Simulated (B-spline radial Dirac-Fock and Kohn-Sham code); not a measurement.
## Magnetic form factor of the 4d shell of Th⁴⁶⁺

System: thorium as Th⁴⁶⁺, configuration [Kr] 4d8.

Input of the calculation (task.json; shells as n, l, electrons):

```json
{"items": [{
  "Z": 90,
  "q": 46,
  "cfg": [[1, 0, 2], [2, 0, 2], [2, 1, 6], [3, 0, 2], [3, 1, 6], [3, 2, 10], [4, 0, 2], [4, 1, 6], [4, 2, 8]],
  "A": 232,
  "rrms": 5.7848,
  "do": ["scatter"],
  "s": [0.0, 0.07, 0.08, 0.1, 0.13, 0.16, 0.2, 0.25, 0.31, 0.39, 0.49, 0.61, 0.76, 0.95, 1.19, 1.49, 1.86, 2.33, 2.91, 3.64, 4.55, 5.69, 7.12],
  "pz": [0, 0.1, 0.2, 0.3, 0.4, 0.5, 0.6, 0.8, 1.0, 1.2, 1.4, 1.6, 1.8, 2.0, 2.5, 3.0, 4.0, 5.0, 7.0, 10.0, 15.0, 20.0, 30.0, 40.0, 60.0, 100.0],
  "hv_scatter": [1000, 2000, 8047.8, 10000, 20000, 100000, 200000, 1000000]
}]}
```

Launch: `python xray_run.py task.json out`

Level of theory: Dirac-Fock orbitals of the configuration average with a finite nucleus; a B-spline atomic structure program. ⟨j_K⟩ is the integral of the 4d radial density with the spherical Bessel function j_K(4πsr), s = sin θ/λ.

| s (Å⁻¹) | ⟨j0⟩ | ⟨j2⟩ | ⟨j4⟩ |
| --- | --- | --- | --- |
| 0 | 1.0000 | 0.0000 | 0.0000 |
| 0.07 | 0.9956 | 0.0017 | 0.0000 |
| 0.08 | 0.9943 | 0.0023 | 0.0000 |
| 0.1 | 0.9911 | 0.0036 | 0.0000 |
| 0.13 | 0.9850 | 0.0060 | 0.0000 |
| 0.16 | 0.9773 | 0.0090 | 0.0000 |
| 0.2 | 0.9648 | 0.0140 | 0.0001 |
| 0.25 | 0.9455 | 0.0216 | 0.0002 |
| 0.31 | 0.9172 | 0.0326 | 0.0004 |
| 0.39 | 0.8718 | 0.0500 | 0.0010 |
| 0.49 | 0.8044 | 0.0751 | 0.0023 |
| 0.61 | 0.7117 | 0.1081 | 0.0052 |
| 0.76 | 0.5856 | 0.1496 | 0.0114 |
| 0.95 | 0.4247 | 0.1950 | 0.0239 |
| 1.19 | 0.2449 | 0.2300 | 0.0468 |
| 1.49 | 0.0867 | 0.2304 | 0.0808 |

Radial moments of the shell: ⟨r²⟩ = 0.1213, ⟨r⁴⟩ = 0.02156, ⟨r⁶⟩ = 0.005047 in powers of bohr.
